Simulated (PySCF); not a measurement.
## NQR parameters of SMILES N#[N]->[W](<-[C-]#[O+])(<-[C-]#[O+])(<-[C-]#[O+])(<-[C-]#[O+])<-[N]#N, C4N4O4W

Geometry:
```json
{"atom": "W1", "x (Å)": "0.003", "y (Å)": "-0.004", "z (Å)": "0.001"}
{"atom": "N2", "x (Å)": "-0.015", "y (Å)": "-0.015", "z (Å)": "2.083"}
{"atom": "N3", "x (Å)": "-0.027", "y (Å)": "-0.020", "z (Å)": "3.194"}
{"atom": "N4", "x (Å)": "0.021", "y (Å)": "0.006", "z (Å)": "-2.079"}
{"atom": "N5", "x (Å)": "0.030", "y (Å)": "0.012", "z (Å)": "-3.190"}
{"atom": "C6", "x (Å)": "2.071", "y (Å)": "0.000", "z (Å)": "0.019"}
{"atom": "O7", "x (Å)": "3.214", "y (Å)": "0.002", "z (Å)": "0.030"}
{"atom": "C8", "x (Å)": "-2.064", "y (Å)": "-0.008", "z (Å)": "-0.017"}
{"atom": "O9", "x (Å)": "-3.207", "y (Å)": "-0.010", "z (Å)": "-0.027"}
{"atom": "C10", "x (Å)": "-0.001", "y (Å)": "2.063", "z (Å)": "0.012"}
{"atom": "O11", "x (Å)": "-0.005", "y (Å)": "3.207", "z (Å)": "0.017"}
{"atom": "C12", "x (Å)": "0.005", "y (Å)": "-2.071", "z (Å)": "-0.008"}
{"atom": "O13", "x (Å)": "0.006", "y (Å)": "-3.215", "z (Å)": "-0.012"}
```

Level of theory for the field gradients with picture change: PBE0/pcSseg-1 (x2c-TZVPall-2c with s functions decontracted on W), 2c X2C, spin–orbit coupling included (SNSO), isolated molecule, finite nuclei, structure from PBE0-D3(BJ)/def2-SVP (PySCF 2.14.0).

Quadrupole moments (barn): 17O -0.02558, 14N 0.02044.

Problem. Give Vzz, the asymmetry η and eQq/h.

Solution. 
| nucleus | atoms | Vzz (au) | η | eQq/h (MHz) |
| --- | --- | --- | --- | --- |
| 17O | O7/O9/O11/O13 | -0.265 | 0.04 | 1.59 |
| 14N | N2/N4 | -0.741 | 0.00 | -3.56 |
| 14N | N3/N5 | -0.885 | 0.00 | -4.25 |

Problem. What do the heavy atoms' gradients become without picture change?

Solution. 
| atoms | with picture change | without |
| --- | --- | --- |
| W1 | 4.003 | 4.250 |

Vzz in au. Without picture change the untransformed operator acts on decoupled orbitals, whose amplitude near the nucleus is too large.

The PySCF run behind this (13 atoms in its input) took 15 min of wall time on one thread of Intel Xeon Platinum 8488C, with a peak memory of 2.6 GiB. The host was shared, so the time is rough.
